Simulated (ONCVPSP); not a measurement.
Transferability test, ONCV potential for polonium (Po)

| Quantity | Value |
| --- | --- |
| Element | polonium (Po) |
| Generator | ONCVPSP 4.0.1 |
| Type | optimised norm-conserving Vanderbilt (ONCV) |
| Functional | LDA (Perdew-Zunger) |
| Relativity | fully relativistic |
| Frozen core | [Xe] 4f14 |
| Valence charge | 16 |
| Reference configuration | 5d10 6s2 6p4 |
| Partial waves | 6s: rc 1.70 bohr, ncon 4, nbas 9, qcut 3 1/bohr, 2 projectors, debl 0.5 Ha; 6p: rc 2.20 bohr, ncon 5, nbas 8, qcut 3.4 1/bohr, 3 projectors, debl 3 Ha; 5d: rc 1.30 bohr, ncon 3, nbas 6, qcut 6.8 1/bohr, 2 projectors, debl 1.4 Ha |
| Local potential | polynomial inside 1.20 bohr (lpopt 5, dvloc0 0 Ha) |
| Core correction | Teter function, fcfact 5.25, rcfact 1.6 |

Open shells are filled in proportion to 2j + 1.

In the s channel the program set the typed energies aside and used -0.628, 0.250 Ha.

Energies are relative to the spin-unpolarised reference configuration 5d10 6s2 6p4; without spin polarisation the order of configurations can differ from experiment.

| valence configuration | charge | ΔE all-electron (eV) | error AE − PS (meV) |
| --- | --- | --- | --- |
| 5d10 6s2 6p2 | +2 | 27.108 | -13 |
| 5d10 6s2 6p1 | +3 | 53.224 | -28 |
| 5d10 6s1 6p5 | 0 | 11.262 | -8.8 |

(1) What are ΔE and the potential's error for 5d10 6s2 6p3?

Note: ghosts flagged at negative energy: s at -143.0 eV, p3/2 at -255.3 eV, p3/2 at -9.7 eV; GHOST(+) flagged for p1/2 at 118.1 eV, s at 126.6 eV, p3/2 at 587.1 eV. A true bound ghost makes a file unfit for plane-wave use.

## Answers

(1) ΔE = 9.617 eV all-electron; the error (AE − PS) is -3.4 meV.

The ONCVPSP run behind this took 6.7 s on one thread (processor not recorded).
